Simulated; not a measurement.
Isoelectronic series with 42 electrons, each ion in its NIST ground configuration. Method: scalar-relativistic Kohn-Sham, r2SCAN, spin-polarised, spherical densities, finite nucleus; open shells are filled with parallel spins first (spin-orbit coupling, left out, can overturn this in heavy ions); meta-GGA in the generalised Kohn-Sham scheme; Fermi nuclear charge, rms radius of each element as measured or else 0.836 A^(1/3) + 0.57 fm; computed with a radial shooting solver on a logarithmic mesh with Libxc functionals. Total energies (hartree) and orbital eigenvalues (eV) (* marks an orbital that is empty in some or all of the ions):

ion,configuration,E (hartree),4d up,5s up*,4p down
Mo,[Kr] 4d5 5s1,-4049.36168,-4.8189,-4.8806,-36.6489
Sn8+,[Kr] 4d6,-6158.90117,-152.1423,-103.3901,-216.4834
Ce16+,[Kr] 4d6,-8769.7170,-428.0680,-288.4164,-527.7586
Dy24+,[Kr] 4d6,-11905.2786,-818.6130,-553.4891,-958.2276
W32+,[Kr] 4d6,-15598.4276,-1322.130,-900.6605,-1508.517
Pb40+,[Kr] 4d6,-19892.5041,-1938.725,-1334.366,-2181.363
Th48+,[Kr] 4d6,-24844.7038,-2669.237,-1861.193,-2980.684
Cf56+,[Kr] 4d6,-30534.4734,-3514.925,-2490.574,-3911.376
Sg64+,[Kr] 4d6,-37070.2811,-4477.372,-3235.757,-4979.318

4d up drops below 5s up between Mo and Sn8+.

Run times: 9 timed runs behind this took 0.18 to 0.2 s of wall time each (median 0.19 s), on one thread (processor not recorded).
